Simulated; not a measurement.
Results of the Gaussian-basis code of the program.

`C[Si](O)(F)[TeH]` at its PBE0-D4/def2-TZVP geometry, where that method's forces vanish. Total charge 0; spin multiplicity 1. Te: def2 effective core potential.

| atom | x (Å) | y (Å) | z (Å) |
| --- | --- | --- | --- |
| C1 | -0.4974 | 1.0303 | 0.9181 |
| Si2 | 0.2571 | -0.3658 | -0.0175 |
| O3 | -0.1702 | -1.7501 | 0.7346 |
| F4 | 1.8458 | -0.1874 | -0.0149 |
| Te5 | -0.4147 | -0.5408 | -2.4207 |
| H6 | -1.5857 | 0.9473 | 0.9090 |
| H7 | -0.2210 | 1.9858 | 0.4689 |
| H8 | -0.1524 | 1.0152 | 1.9553 |
| H9 | 0.0970 | -2.5780 | 0.3307 |
| H10 | 0.8416 | 0.4435 | -2.8636 |

Task: For each bond, give half the difference of the two atoms' forces along it (eV/Å; positive pushes the atoms apart) under PBE-D4, r2SCAN-D4, B3LYP-D4, ωB97M-V in def2-TZVPP. (An estimate is asked.)

Result: The calculation gave: 
```
   bond  length (Å)  PBE-D4  r2SCAN-D4  B3LYP-D4  ωB97M-V
 C1–Si2       1.842   -0.09      -0.03      0.01    -0.05
  C1–H6       1.091    0.09      -0.01     -0.05    -0.04
  C1–H7       1.091    0.11      -0.01     -0.05    -0.04
  C1–H8       1.093    0.10       0.00     -0.05    -0.04
 Si2–O3       1.632    0.29       0.05      0.09     0.09
 Si2–F4       1.599    0.47       0.04      0.15     0.13
Si2–Te5       2.501   -0.01       0.04      0.11    -0.12
  O3–H9       0.959    0.33       0.02     -0.03    -0.06
Te5–H10       1.656    0.26       0.02      0.08    -0.13
```

B3LYP here is the variant with VWN-RPA as its local correlation; programs differ in this.

Wall-clock times of runs on this molecule (10 atoms): PBE-D4/def2-TZVPP single point, 1.9 s; PBE0-D4/def2-TZVPP single point, 2.5 s; r2SCAN-D4/def2-TZVPP single point, 3.2 s; B3LYP-D4/def2-TZVPP single point, 3.7 s; wB97M-V/def2-TZVPP single point, 8 s; PBE0-D4/def2-TZVP relaxation, 35 s. They ran on 4 threads of AMD EPYC 9R14. The hosts were shared, so the times are rough. The program was a development build.
